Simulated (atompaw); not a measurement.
# germanium: PAW (atompaw) pseudisation with PBEsol, non-relativistic reference atom.

The input file (atompaw 4.2.0.5):

```
Ge 32
GGA-PBESOL loggrid 1500 logderivrange -3 5 201
4 4 3 0 0 0
4 1 1
0 0 0
c
c
c
v
c
c
v
c
1
1.55 1.40 1.25 0.85
y
-0.3
n
y
-0.45
n
modrrkj vanderbiltortho gaussian
bessel
1.30
1.30
1.55
1.55
PWSCFOUT
UPFDX 0.0125d0 UPFXMIN -7.d0 UPFZMESH 32.d0
END
```

Command:

```bash
atompaw < Ge.input > Ge.log
```

Resulting log (summary file):

```
[... start of the log left out ...]
   4  1      1.0000000E+00 -8.2910478E-01

 Total energy
   Total                    :    -4149.72034523600723
   Valence                  :     -158.40125147292386

 PAW parameters:
       lmax =            1
         rc =    1.5532302349733869
        irc =         1032
   rc_shape =    1.4038999662987448
    rc_vloc =    1.2582798537634241
    rc_core =   0.85404780758057941
   Vloc: truncated form - Vps(r)=A.sin(qr)/r for r<rc
   Projector type: modified RKKJ projectors + Vanderbilt ortho.
   Gaussian compensation charge shape with gausstol =   1.0000E-04

 Number of basis functions     4
 No.   n  nodes  l      Energy         Cp coeff         Occ
  1    4    3    0   -0.1433723E+01 -0.7218088E+01  0.2000000E+01
  2  999    4    0   -0.3000000E+00  0.3364228E+01  0.0000000E+00
  3    4    2    1   -0.8291048E+00 -0.1076488E+01  0.1000000E+01
  4  999    3    1   -0.4500000E+00  0.2848950E+01  0.0000000E+00

 Eigenvalues of overlap operator (in the basis of projectors):
    1       -4.88602976E-01
    2        4.53258432E-01
    3        8.77449402E+00
    4        1.86674957E+02

The overlap operator has at least one negative eigenvalue!
It might be not positive definite...
Program is stopping.
This probably means that your projectors are too similar
or that your PAW basis is incomplete.
Advice: try to change your input parameters (f.i. : reference energies).
```

The run stopped because the overlap operator built from these waves and projectors is not positive definite.

The run took about 0.26 s on one core of a shared server CPU.
